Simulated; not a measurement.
Two isomers of C7H9N: A = `Cc1cccc(N)c1`, B = `Cc1cccc(C)n1`.

Isolated molecules relaxed with PBE0-D4/def2-TZVP; ΔE leaves out vibrations. CCSD(T)/CBS adds triple-zeta CCSD(T) − MP2 to the extrapolated MP2 energy (def2 sets, frozen cores). DFT in def2-TZVPP. B3LYP here is the variant with VWN-RPA as its local correlation; programs differ in this. Each species was taken in one conformer, which may not be the lowest.

A:

Z-matrix (Å, degrees):
```
C
C 1 1.499
H 1 1.092 2 111.5
H 1 1.092 2 111.3 3 121.0
H 1 1.095 2 110.8 3 -119.7
C 2 1.388 1 120.3 3 28.8
C 2 1.392 1 120.7 3 -152.5
C 6 1.395 2 121.5 1 178.4
H 6 1.087 2 119.4 1 -2.0
C 7 1.386 2 119.9 1 -178.4
H 7 1.084 2 119.9 1 1.7
N 8 1.387 6 120.5 2 177.2
C 8 1.395 6 118.7 2 0.1
H 10 1.085 7 119.8 2 -180.0
H 12 1.007 8 115.3 6 25.0
H 12 1.007 8 115.3 6 158.5
H 13 1.085 8 119.7 6 179.5
```

B:

Z-matrix (Å, degrees):
```
C
C 1 1.497
H 1 1.089 2 109.7
H 1 1.093 2 111.1 3 120.5
H 1 1.093 2 111.0 3 -120.3
N 2 1.332 1 117.0 3 1.2
C 2 1.392 1 121.0 3 -178.9
C 6 1.332 2 119.3 1 179.9
C 7 1.383 2 118.8 1 -179.9
H 7 1.084 2 120.2 1 0.1
C 8 1.497 6 117.0 2 179.9
C 8 1.391 6 122.0 2 0.0
H 9 1.085 7 120.5 2 180.0
H 11 1.089 8 109.7 6 0.7
H 11 1.093 8 111.0 6 -119.7
H 11 1.093 8 111.1 6 121.1
H 12 1.084 8 120.2 6 180.0
```

Which is lower in electronic energy at CCSD(T)/CBS, and by how much? (An estimate is asked.)

The program gave: A, by 2.2 kcal/mol.

Give E(B) − E(A) in kcal/mol with r2SCAN-D4, B2PLYP, HF/def2-TZVPP, BLYP-D4, PBE0-D4, CCSD(T)/def2-TZVPP, B3LYP-D4. (Best estimate.)

The calculation gave: r2SCAN-D4 3.1, B2PLYP 1.8, HF/def2-TZVPP 0.2, BLYP-D4 2.0, PBE0-D4 3.2, CCSD(T)/def2-TZVPP 1.2, B3LYP-D4 2.4. None reverses the order clearly.

Largest T1 diagnostic: 0.012.

Leaving LDA and LC-ωPBE aside and taking each functional with its dispersion term where it has one, the values, not all of them listed here, spread over 2.2 kcal/mol, from ωB97X-V to r2SCAN0-D4. LDA lies +2.5 kcal/mol from PBE without D4. At CCSD(T), def2-SVP lies −3.4 kcal/mol from the extrapolated value and def2-TZVPP −1.0 kcal/mol.

Wall-clock times of runs on species here (17 atoms): CCSD(T)/def2-SVP single point (2 runs), 5.5 to 6.5 s each; LC-wPBE/def2-TZVPP single point (2 runs), 6 to 7 s each; B3LYP-D4/def2-TZVPP single point (2 runs), 6 to 11 s each; BLYP-D4/def2-TZVPP single point (2 runs), 8 to 8.5 s each; wB97X-V/def2-TZVPP single point (2 runs), 9 to 13 s each; PBE0-D4/def2-TZVP relaxation (2 runs), 19 to 32 s each. They ran on one NVIDIA H100 GPU, with 2 threads of AMD EPYC 7R13. The hosts and some GPUs were shared, and the program was a development build.
